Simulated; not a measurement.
Geometry (Å), basis cc-pwCVTZ:
```xyz
5

F      1.38853     1.07824     0.16064
C      0.64654    -0.03594     0.05690
C     -0.66036     0.02164    -0.05861
F     -1.51423    -0.96206    -0.16807
H      1.21424    -0.95985     0.07716
```

Output of a run of the program:

```
Functional definition: HF
integrals: 1.07 GiB planned
1135 factors; integrals over basis functions are off by at most 9.7e-4 eV
mean field: 0.61 GiB planned
mean field evaluation 1: about -7485.9313 eV, gradient 1.9e1 eV
mean field evaluation 2: about -7485.9369 eV, gradient 1.9e1 eV
mean field evaluation 4: about -7487.8501 eV, gradient 3.5e0 eV
mean field evaluation 8: about -7488.0347 eV, gradient 6.7e-1 eV
mean field evaluation 16: about -7485.9320 eV, gradient 1.9e1 eV
mean field evaluation 32: about -7486.2082 eV, gradient 2.0e-1 eV
mean field -7488.10532587 eV, -275.1827951056 hartree, gradient 1.7e-6 eV, S^2 0.959392; 1 other end points of the search recorded, 0 dependent functions left out
determinant -7488.10532587 eV, -275.1827951056 hartree, with singles and doubles -7515.43357440 eV, -276.1870897154 hartree
determinant -7486.20905192 eV, -275.1131083231 hartree, with singles and doubles -7513.56400756 eV, -276.1183844013 hartree
reference -7488.10532587 eV, -275.1827951056 hartree; 16, 15 occupied and 170, 171 virtual orbitals, 1135 factors
second order -26.70327314 eV of doubles, -0.00000000 eV of singles
coupled cluster: 2.26 GiB planned
cycle   1  -27.37051751 eV  change    -6.5e0 eV  update   2.7e-2
cycle   2  -27.46451040 eV  change   -9.4e-2 eV  update   7.2e-3
cycle   3  -27.46489253 eV  change   -3.8e-4 eV  update   4.0e-3
cycle   4  -27.46908906 eV  change   -4.2e-3 eV  update   2.3e-3
cycle   5  -27.47387928 eV  change   -4.8e-3 eV  update   1.2e-3
cycle   6  -27.47635779 eV  change   -2.5e-3 eV  update   5.2e-4
cycle   7  -27.47691288 eV  change   -5.6e-4 eV  update   1.7e-4
cycle   8  -27.47708785 eV  change   -1.7e-4 eV  update   8.1e-5
cycle   9  -27.47709410 eV  change   -6.3e-6 eV  update   4.0e-5
cycle  10  -27.47707055 eV  change    2.4e-5 eV  update   1.9e-5
perturbative correction -0.87664517 eV, -0.0322161159 hartree
Total energy: -7516.45904160 eV, -276.2247749397 hartree
```

Question: Write an input that produces this run.

Answer: One answer among several that fit: 
Input:
```yaml
crystal:
  periodic: [false, false, false]
  atoms:
    - {symbol: F, position_ang: [1.38852708, 1.07823850, 0.16063727]}
    - {symbol: C, position_ang: [0.64654458, -0.03593741, 0.05689509]}
    - {symbol: C, position_ang: [-0.66035754, 0.02163958, -0.05861195]}
    - {symbol: F, position_ang: [-1.51423375, -0.96205630, -0.16806563]}
    - {symbol: H, position_ang: [1.21423778, -0.95985283, 0.07715640]}
basis:
  gaussian:
    orbitals: cc-pwCVTZ.json
magnetization: {spin_polarized: true, initial_magnetization: 1}
correlation: {method: ccsd_t, frozen_orbitals: {C: 0, F: 0, H: 0}}
```
A basis named .json is the Basis Set Exchange file of that set.

The determinant is spin-contaminated: <S^2> is 0.96 against 0.75 for a pure state.
